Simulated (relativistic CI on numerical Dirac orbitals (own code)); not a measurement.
## Level scheme of Rg LIII

Computed by Dirac-Coulomb-Breit CI, KLI orbitals optimised for each configuration, model QED (radiative potential, 1s self-energy scaled to tabulated hydrogen-like ionisation energies up to Z = 110 and extrapolated), unscaled Slater integrals (own radial code, finite nucleus).

CI space (outside the closed core [Ar] 3d10): 4s2 4p6 4d10 4f13, 4s2 4p6 4d9 4f14, 4s2 4p6 4d10 4f12 5s, 4s2 4p6 4d10 4f11 5s2, 4s2 4p6 4d10 4f12 5p, 4s2 4p5 4d10 4f14, 4s2 4p6 4d10 4f11 5s 5p, 4s2 4p6 4d9 4f13 5s, 4s2 4p6 4d10 4f12 5d, 4s2 4p6 4d9 4f12 5s2, 4s2 4p6 4d10 4f11 5s 5d, 4s2 4p6 4d10 4f11 5p2, 4s2 4p6 4d8 4f14 5s, 4s 4p6 4d10 4f14, 4s2 4p6 4d10 4f12 5f, 4s2 4p6 4d9 4f13 5p, 4s2 4p6 4d9 4f12 5s 5p, 4s2 4p6 4d10 4f11 5p 5d, 4s2 4p6 4d8 4f14 5p, 4s2 4p6 4d10 4f12 6s, 4s2 4p6 4d8 4f13 5s2, 4s2 4p6 4d10 4f12 5g, 4s2 4p6 4d9 4f12 5p2, 4s2 4p6 4d10 4f11 5d2, 4s2 4p5 4d10 4f12 5s2, 4s2 4p6 4d9 4f13 5d, 4s2 4p6 4d8 4f14 5d, 4s2 4p6 4d10 4f12 6p, 4s2 4p5 4d9 4f14 5s, 4s2 4p5 4d10 4f13 5s, 4s2 4p6 4d10 4f12 6d, 4s2 4p6 4d10 4f12 7s, 4s2 4p6 4d9 4f13 6s, 4p6 4d10 4f14 5s. Levels of other configurations are missing.

The lowest level is 4s2 4p6 4d10 4f13 2F°_7/2, with 100 % of that term; Hund's rules for 4s2 4p6 4d10 4f13 give 2F° with J = 7/2, in agreement.

```tsv
No.	Configuration	Term	J	E (eV)	%	Lifetime (s)	jj configuration (%)
1	4s2 4p6 4d10 4f13	2F°	7/2	0.000	100		4f7/2^7 (100)
2	4s2 4p6 4d10 4f13	2F°	5/2	36.180	100	2.64e-06	4f5/2^5 4f7/2^8 (100)
3	4s2 4p6 4d10 4f12 5s	4H	13/2	414.392	92		4f7/2^6 5s (99)
4	4s2 4p6 4d10 4f12 5s	2H	11/2	416.616	62		4f7/2^6 5s (99)
5	4s2 4p6 4d10 4f12 5s	4F	9/2	416.794	62	7.07e-08	4f7/2^6 5s (100)
6	4s2 4p6 4d10 4f12 5s	2F	7/2	418.231	41	1.97e-08	4f7/2^6 5s (100)
7	4s2 4p6 4d10 4f12 5s	2D	5/2	425.419	52	5.04e-08	4f7/2^6 5s (99)
8	4s2 4p6 4d10 4f12 5s	2D	3/2	425.927	53	1.87e-07	4f7/2^6 5s (98)
9	4s2 4p6 4d10 4f12 5s	2S	1/2	438.977	44		4f7/2^6 5s (98)
10	4s2 4p6 4d10 4f12 5s	4H	11/2	450.525	69	1.71e-06	4f5/2^5 4f7/2^7 5s (100)
11	4s2 4p6 4d10 4f12 5s	4H	9/2	450.560	72	1.57e-06	4f5/2^5 4f7/2^7 5s (100)
12	4s2 4p6 4d10 4f12 5s	4F	7/2	452.758	63	9.42e-08	4f5/2^5 4f7/2^7 5s (100)
13	4s2 4p6 4d10 4f12 5s	2G	9/2	453.415	38	1.31e-06	4f5/2^5 4f7/2^7 5s (100)
14	4s2 4p6 4d10 4f12 5s	4F	5/2	454.271	65	8.01e-08	4f5/2^5 4f7/2^7 5s (100)
15	4s2 4p6 4d10 4f12 5s	2F	7/2	454.638	55	4.13e-08	4f5/2^5 4f7/2^7 5s (100)
16	4s2 4p6 4d10 4f12 5s	4P	5/2	461.075	55	1.03e-07	4f5/2^5 4f7/2^7 5s (99)
17	4s2 4p6 4d10 4f12 5s	4F	3/2	461.586	37	3.31e-07	4f5/2^5 4f7/2^7 5s (97)
18	4s2 4p6 4d10 4f12 5s	2I	13/2	462.698	92		4f5/2^5 4f7/2^7 5s (99)
19	4s2 4p6 4d10 4f12 5s	2I	11/2	462.892	91		4f5/2^5 4f7/2^7 5s (99)
20	4s2 4p6 4d10 4f12 5s	4P	3/2	465.833	65		4f5/2^5 4f7/2^7 5s (99)
21	4s2 4p6 4d10 4f12 5s	2P	1/2	467.367	68		4f5/2^5 4f7/2^7 5s (100)
22	4s2 4p6 4d10 4f12 5s	4H	7/2	487.468	70	5.31e-08	4f5/2^4 4f7/2^8 5s (100)
23	4s2 4p6 4d10 4f12 5s	2H	9/2	488.921	47	5.24e-07	4f5/2^4 4f7/2^8 5s (100)
24	4s2 4p6 4d10 4f12 5s	2D	3/2	494.907	44	2.53e-07	4f5/2^4 4f7/2^8 5s (98)
25	4s2 4p6 4d10 4f12 5s	2D	5/2	495.373	42	1.09e-08	4f5/2^4 4f7/2^8 5s (99)
26	4s2 4p6 4d10 4f12 5s	2S	1/2	512.059	55	8.33e-07	4f5/2^4 4f7/2^8 5s (98)
27	4s2 4p6 4d9 4f14	2D	5/2	517.389	100	2.33e-13	4d5/2^5 (100)
28	4s2 4p6 4d10 4f12 5p	4G°	11/2	526.274	55	1.22e-11	4f7/2^6 5p1/2 (99)
29	4s2 4p6 4d10 4f12 5p	2I°	13/2	527.661	43	1.18e-11	4f7/2^6 5p1/2 (99)
30	4s2 4p6 4d10 4f12 5p	2F°	7/2	528.570	32	1.21e-11	4f7/2^6 5p1/2 (100)
31	4s2 4p6 4d10 4f12 5p	2G°	9/2	529.536	36	1.18e-11	4f7/2^6 5p1/2 (100)
32	4s2 4p6 4d10 4f12 5p	2D°	3/2	536.964	36	1.21e-11	4f7/2^6 5p1/2 (99)
33	4s2 4p6 4d10 4f12 5p	2F°	5/2	537.503	45	1.19e-11	4f7/2^6 5p1/2 (99)
34	4s2 4p6 4d10 4f12 5p	2P°	1/2	550.617	57	1.20e-11	4f7/2^6 5p1/2 (98)
35	4s2 4p6 4d10 4f12 5p	4I°	11/2	562.314	52	1.19e-11	4f5/2^5 4f7/2^7 5p1/2 (100)
36	4s2 4p6 4d10 4f12 5p	4H°	9/2	562.576	32	1.19e-11	4f5/2^5 4f7/2^7 5p1/2 (100)
37	4s2 4p6 4d10 4f12 5p	4G°	7/2	564.609	29	1.21e-11	4f5/2^5 4f7/2^7 5p1/2 (100)
38	4s2 4p6 4d10 4f12 5p	2H°	9/2	565.654	35	1.16e-11	4f5/2^5 4f7/2^7 5p1/2 (100)
39	4s2 4p6 4d10 4f12 5p	4F°	5/2	565.809	39	1.19e-11	4f5/2^5 4f7/2^7 5p1/2 (100)
40	4s2 4p6 4d10 4f12 5p	2F°	7/2	567.073	32	1.15e-11	4f5/2^5 4f7/2^7 5p1/2 (100)
41	4s2 4p6 4d10 4f12 5p	4P°	3/2	572.602	25	1.20e-11	4f5/2^5 4f7/2^7 5p1/2 (98)
42	4s2 4p6 4d10 4f12 5p	2D°	5/2	573.764	28	1.16e-11	4f5/2^5 4f7/2^7 5p1/2 (98)
43	4s2 4p6 4d10 4f12 5p	2K°	13/2	574.345	67	1.19e-11	4f5/2^5 4f7/2^7 5p1/2 (99)
44	4s2 4p6 4d10 4f12 5p	2H°	11/2	575.285	60	1.17e-11	4f5/2^5 4f7/2^7 5p1/2 (99)
45	4s2 4p6 4d10 4f12 5p	4P°	1/2	576.826	51	1.21e-11	4f5/2^5 4f7/2^7 5p1/2 (100)
46	4s2 4p6 4d10 4f12 5p	4D°	3/2	579.052	46	1.15e-11	4f5/2^5 4f7/2^7 5p1/2 (100)
47	4s2 4p6 4d10 4f12 5p	4I°	9/2	599.389	51	1.19e-11	4f5/2^4 4f7/2^8 5p1/2 (100)
48	4s2 4p6 4d10 4f12 5p	2G°	7/2	602.269	42	1.12e-11	4f5/2^4 4f7/2^8 5p1/2 (100)
49	4s2 4p6 4d10 4f12 5p	2F°	5/2	606.967	44	1.17e-11	4f5/2^4 4f7/2^8 5p1/2 (98)
50	4s2 4p6 4d10 4f12 5p	2D°	3/2	608.562	41	1.13e-11	4f5/2^4 4f7/2^8 5p1/2 (99)
51	4s2 4p6 4d10 4f12 5p	2P°	1/2	624.451	65	1.16e-11	4f5/2^4 4f7/2^8 5p1/2 (98)
52	4s2 4p6 4d9 4f14	2D	3/2	640.327	100	1.51e-13	4d3/2^3 4d5/2^6 (100)
53	4s2 4p6 4d10 4f12 5p	4I°	15/2	798.829	92	2.88e-13	4f7/2^6 5p3/2 (99)
54	4s2 4p6 4d10 4f12 5p	2G°	9/2	799.785	61	3.38e-13	4f7/2^6 5p3/2 (98)
55	4s2 4p6 4d10 4f12 5p	4G°	11/2	800.219	46	3.08e-13	4f7/2^6 5p3/2 (99)
56	4s2 4p6 4d10 4f12 5p	2G°	9/2	802.439	45	3.05e-13	4f7/2^6 5p3/2 (99)
57	4s2 4p6 4d10 4f12 5p	2F°	7/2	802.764	48	3.19e-13	4f7/2^6 5p3/2 (99)
58	4s2 4p6 4d10 4f12 5p	4H°	13/2	803.006	64	2.89e-13	4f7/2^6 5p3/2 (98)
59	4s2 4p6 4d10 4f12 5p	2D°	5/2	803.338	41	3.22e-13	4f7/2^6 5p3/2 (99)
60	4s2 4p6 4d10 4f12 5p	4G°	11/2	804.999	47	2.86e-13	4f7/2^6 5p3/2 (99)
61	4s2 4p6 4d10 4f12 5p	2D°	5/2	809.282	51	3.13e-13	4f7/2^6 5p3/2 (98)
62	4s2 4p6 4d10 4f12 5p	2P°	3/2	810.942	46	3.18e-13	4f7/2^6 5p3/2 (98)
63	4s2 4p6 4d10 4f12 5p	2F°	7/2	813.188	51	2.82e-13	4f7/2^6 5p3/2 (99)
64	4s2 4p6 4d10 4f12 5p	2P°	1/2	813.883	60	2.98e-13	4f7/2^6 5p3/2 (98)
65	4s2 4p6 4d10 4f12 5p	2P°	3/2	825.714	43	2.91e-13	4f7/2^6 5p3/2 (98)
66	4s2 4p6 4d10 4f12 5p	4G°	7/2	833.670	57	3.27e-13	4f5/2^5 4f7/2^7 5p3/2 (99)
67	4s2 4p6 4d10 4f12 5p	4I°	13/2	834.898	69	2.88e-13	4f5/2^5 4f7/2^7 5p3/2 (100)
68	4s2 4p6 4d10 4f12 5p	4G°	9/2	835.569	43	3.07e-13	4f5/2^5 4f7/2^7 5p3/2 (99)
69	4s2 4p6 4d10 4f12 5p	4H°	11/2	837.889	41	2.88e-13	4f5/2^5 4f7/2^7 5p3/2 (100)
70	4s2 4p6 4d10 4f12 5p	2F°	5/2	838.172	28	3.17e-13	4f5/2^5 4f7/2^7 5p3/2 (98)
```

Energies count from the lowest computed level; ° marks odd parity; lifetimes are radiative, by E1, M1, E2, M2 decay to levels of this space only; some are left blank where a channel outside the calculation adds to the decay or the decay crosses a small, uncertain gap. Filled j subshells are mostly left out of the jj labels.

The mean weight of the leading LS term, summed over parents, in these 70 levels is 55 %, and that of the leading jj configuration (from the same eigenvectors) 99 %, so jj coupling describes them better and the LS labels are nominal.

At this charge energies of transitions that change n are usually good to better than 1 %, and those within a shell (Δn = 0) to a few per cent.

LS names give the leading component of a level, which can be under half, so a name can repeat, a term be missing and a line seem to break the LS rules.

The calculation behind this took 21 s (wall time) on one thread (processor not recorded).
